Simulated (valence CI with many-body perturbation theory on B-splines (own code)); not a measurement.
Level structure of Hs⁶⁹⁺

Calculated by configuration interaction combined with many-body perturbation theory (CI+MBPT): three valence electrons over a frozen Dirac-Fock core [Kr], a basis of 7 s, 7 p, 8 d, 6 f, 4 g, 1 h functions for each j, with the one-electron correlation potential Σ1, the two-electron term Σ2, the three-electron term Σ3, Breit, model QED; selected CI, second order for the rest, scaled by the run's own slope (own B-spline code, finite nucleus).

The last digits are not significant, and no measured levels were compared; by estimate large intervals hold to a few tenths of a per cent, small ones and those within an open d or f shell to about a per cent. The list stops below the first excitations out of the core. Only levels of the ground parity were solved; by the run's estimate the other parity begins above the list, which can be wrong where configurations are misplaced.

Levels 1 to 7 of 7, with energies above the lowest level, (4d3/2^3) J=3/2. "Leading %" is the weight of the configuration and term that name the level; weights of strongly mixed levels are sums over their largest components and can fall short, so below about 35 % the name and the second component can differ from the true leading terms, or belong to a minority configuration. In the jj column 3d3/2^4 stands for four electrons in 3d with j = 3/2.

| No. | Configuration | Term | J | E (cm⁻¹) | Leading % | Leading jj | g |
| --- | --- | --- | --- | --- | --- | --- | --- |
| 1 | 4d³ | ²D | 3/2 | 0 | 44 | 4d3/2^3 (100 %) | 0.763 |
| 2 | 4d³ | ⁴F | 5/2 | 1029300 | 77 | 4d3/2^2 4d5/2 (100 %) | 1.060 |
| 3 | 4d³ | ⁴P | 3/2 | 1057600 | 38 | 4d3/2^2 4d5/2 (100 %) | 1.144 |
| 4 | 4d³ | ²H | 9/2 | 1084000 | 51 | 4d3/2^2 4d5/2 (100 %) | 1.017 |
| 5 | 4d³ | ²G | 7/2 | 1088200 | 51 | 4d3/2^2 4d5/2 (100 %) | 1.025 |
| 6 | 4d³ | ⁴P | 1/2 | 1088300 | 55 | 4d3/2^2 4d5/2 (100 %) | 1.757 |
| 7 | 4d³ | ²D | 5/2 | 1220500 | 54 | 4d3/2^2 4d5/2 (100 %) | 1.189 |

The ionisation energy to 4d² ³F2 of the next ion comes out as 5117.9 eV (NIST: 5110 ± 50 eV (theoretical)). All 7 levels together are meant to be complete up to 1910100 cm⁻¹.

Time and hardware: the run behind this needed 52 s on one thread of Arm Neoverse N1. The host was shared, so the time is rough.
